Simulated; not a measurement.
`NC1=C[SiH]1[SiH3]`, charge 0, multiplicity 1.

Give a relaxed structure at PBE0-D4/def2-TZVP (the Gaussian-basis code of the program). (An estimate is asked.)

The calculation gave: 
```xyz
12

N     0.021    2.108    1.218
C    -0.349    1.207    0.287
C    -0.563    1.135   -1.034
Si   -0.787   -0.475   -0.256
Si    0.835   -2.152   -0.368
H     0.016    3.088    0.989
H    -0.084    1.877    2.188
H    -0.542    1.807   -1.881
H    -2.148   -1.013    0.041
H     0.830   -2.993    0.863
H     0.592   -3.055   -1.528
H     2.179   -1.534   -0.519
```
This is one stationary point; other conformers may exist.

Wall-clock time of a run on this molecule (12 atoms): PBE0-D4/def2-TZVP relaxation, 32 s. It ran on 4 threads of Arm Neoverse V1. The host was shared, so the time is rough. The program was a development build.
